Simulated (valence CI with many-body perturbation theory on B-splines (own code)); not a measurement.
Values are calculated unless marked as measured or tabulated.
Ladder of approximations for Fl⁷²⁺

Level of theory: relativistic CI+MBPT: six valence electrons over a frozen Dirac-Fock core [Kr], radial functions for each j: 7 s, 7 p, 8 d, 6 f, 4 g, 1 h, with the one-electron correlation potential Σ1, the two-electron term Σ2, the three-electron term Σ3, Breit, model QED; selected CI, second order for the rest, scaled by the run's own slope (own B-spline code, finite nucleus).

The last digits are not significant, and no measured levels were compared; by estimate large intervals hold to a few tenths of a per cent, small ones and those within an open d or f shell to about a per cent. Among the levels kept, up to 480 cm⁻¹ of a level comes from second order outside the variational space, and about a tenth of that is noise between levels of different J, which matters for small intervals. The list stops below the first excitations out of the core. Only levels of the ground parity were solved; by the run's estimate the other parity begins above the list, which can be wrong where configurations are misplaced. The start configuration was taken from a lighter ion of the sequence.

Each rung adds one term. CI alone is the Dirac-Coulomb CI over the frozen core; QED comes last and gives the full result, which names the levels. Energies are above (4d3/2^4 4d5/2^2) J=4 on the same rung, in cm⁻¹.

Levels are named by their leading jj configuration (3d3/2^4 stands for four electrons in 3d with j = 3/2), which in mixed levels can hold well under half, so a name can repeat and another be missing. Letters in brackets count levels of one name in rising energy.

| Level | CI alone | + Σ1 | + Σ2 | + Σ3 | + Breit | Full |
| --- | --- | --- | --- | --- | --- | --- |
| (4d3/2^4 4d5/2^2) J=2 | 44454 | 44459 | 44950 | 43618 | 46406 | 46404 |
| (4d3/2^4 4d5/2^2) J=0 | 158930 | 158941 | 162302 | 159449 | 165277 | 165260 |
| (4d3/2^3 4d5/2^3) J=3 [a] | 1332380 | 1335130 | 1341550 | 1341700 | 1324670 | 1327340 |
| (4d3/2^3 4d5/2^3) J=4 [a] | 1336290 | 1339040 | 1344220 | 1344350 | 1325610 | 1328300 |
| (4d3/2^3 4d5/2^3) J=1 [a] | 1358730 | 1361480 | 1369320 | 1368630 | 1353700 | 1356340 |
| (4d3/2^3 4d5/2^3) J=5 | 1390920 | 1393680 | 1396840 | 1396090 | 1373260 | 1375910 |
| (4d3/2^3 4d5/2^3) J=6 | 1398010 | 1400780 | 1402920 | 1402080 | 1375970 | 1378610 |
| (4d3/2^3 4d5/2^3) J=2 [a] | 1425790 | 1428550 | 1434170 | 1431710 | 1414210 | 1416870 |
| (4d3/2^3 4d5/2^3) J=3 [b] | 1438030 | 1440790 | 1445420 | 1443640 | 1424500 | 1427160 |
| (4d3/2^3 4d5/2^3) J=0 | 1479490 | 1482250 | 1486360 | 1484070 | 1466680 | 1469310 |
| (4d3/2^3 4d5/2^3) J=1 [b] | 1515200 | 1517970 | 1522740 | 1519900 | 1505840 | 1508480 |
| (4d3/2^3 4d5/2^3) J=4 [b] | 1524150 | 1526920 | 1530750 | 1527610 | 1508130 | 1510820 |
| (4d3/2^3 4d5/2^3) J=3 [c] | 1526400 | 1529170 | 1532990 | 1529910 | 1512680 | 1515330 |
| (4d3/2^3 4d5/2^3) J=2 [b] | 1529190 | 1531970 | 1536780 | 1533690 | 1517060 | 1519730 |

**Question.** How does the ionisation energy move along the ladder, and which term matters most?

**Answer.** CI alone 5506.2, + Σ1 5509.1, + Σ2 5514.2, + Σ3 5513.9, + Breit 5510.0, + QED 5509.9 eV. The largest step is Σ2, 5.1 eV.

Time and hardware: the run behind this needed 13 min of wall time on one thread of Intel Xeon at 2.3 GHz. The host was shared with other jobs, which can slow a run.
